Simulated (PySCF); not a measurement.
All values below come from PBE-D3(BJ)/def2-TZVP // r2SCAN-D4/def2-SVP run with PySCF. Isolated molecules, 0 K electronic values unless said otherwise. 

Reference species: [Ag(C2H4)(CH3)] (neutral, multiplicity 1).

- LUMO: -2.37 eV
- coordination number: 3
- dipole moment: 3.80 D

Changed species: [Ag(NH3)(F)] (L = NH3, X = F; the reference has L = C2H4, X = CH3).

Question: Give the shifts of the LUMO, coordination number and dipole moment.

Answer: the LUMO increases by 0.55 eV, to -1.82 eV; the coordination number decreases by 1, to 2; the dipole moment rises by 4.96 D, to 8.76 D.
